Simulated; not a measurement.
Results at the PBE0-D4/def2-TZVP geometry: size of the dipole moment (B3LYP/def2-TZVPP) 1.39 D; HOMO–LUMO gap (ωB97M-V/def2-TZVPP) 12.53 eV; LUMO energy (PBE0/def2-TZVPP) 0.28 eV.

Each molecule was computed in one conformer, which needn't be the lowest.

(1) Which molecule gave them?
A. `ClC1C[SiH2]1`
B. `[OH][GeH]([OH])[CH2]F`
C. `C[O][GeH]([OH])[F]`
D. `BC[SiH2]CC`

## Answers

(1) B. The others give `ClC1C[SiH2]1`: 1.99, 10.63, -0.24; `C[O][GeH]([OH])[F]`: 0.72, 12.91, 0.23; `BC[SiH2]CC`: 0.94, 11.32, -1.23.

B3LYP here is the variant with VWN-RPA as its local correlation; programs differ in this.

Wall-clock time of a run on species here: PBE0-D4/def2-TZVP vibrational analysis, 86 s. It ran on 2 threads of Intel Xeon 6975P-C. Shared host; development build.
